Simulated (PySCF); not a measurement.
Al2(mu-NMe2)2(H)4, C4H16Al2N2, singlet (GFN2-xTB optimised geometry):

```
24

Al    -1.017    -0.827     0.000
Al     0.683     1.172    -0.001
N      1.008    -0.827     0.000
C      2.439    -0.517     0.017
C      0.932    -2.290    -0.017
H      2.922    -0.932     0.908
H      2.940    -0.922    -0.869
H      2.592     0.571     0.025
H      1.419    -2.700    -0.908
H      1.412    -2.719     0.870
H     -0.118    -2.615    -0.024
H     -1.527    -1.406     1.355
H     -1.530    -1.394    -1.360
N     -1.263     1.105     0.000
C     -1.879     1.627     1.211
C     -1.877     1.629    -1.212
H     -1.787     2.718     1.266
H     -2.940     1.361     1.266
H     -1.363     1.188     2.070
H     -2.938     1.363    -1.268
H     -1.783     2.719    -1.266
H     -1.360     1.190    -2.071
H      1.160     1.770     1.359
H      1.172     1.766    -1.358
```

Calculation: B3LYP/def2-SVP run with PySCF.

Q: What are the frontier orbital energies and the dipole moment?

A: HOMO-2 -7.62 eV, HOMO-1 -7.28 eV, HOMO -6.26 eV, LUMO 0.38 eV, LUMO+1 0.94 eV; dipole moment 0.62 D.

On the same geometry PBE/def2-SVP run with PySCF 2.14.0 gives HOMO-2 -6.50 eV, HOMO-1 -6.15 eV, HOMO -5.16 eV, LUMO -0.29 eV, LUMO+1 0.25 eV; dipole moment 0.65 D.

Meta-Löwdin charges at B3LYP/def2-SVP: Al1 0.55, Al2 0.55, N3 -0.51, C4 -0.14, C5 -0.14, H6 0.10, H7 0.10, H8 0.12, H9 0.10, H10 0.10, H11 0.12, H12 -0.19, H13 -0.19, N14 -0.42, C15 -0.17, C16 -0.17, H17 0.09, H18 0.09, H19 0.11, H20 0.09, H21 0.09, H22 0.11, H23 -0.19, H24 -0.19.
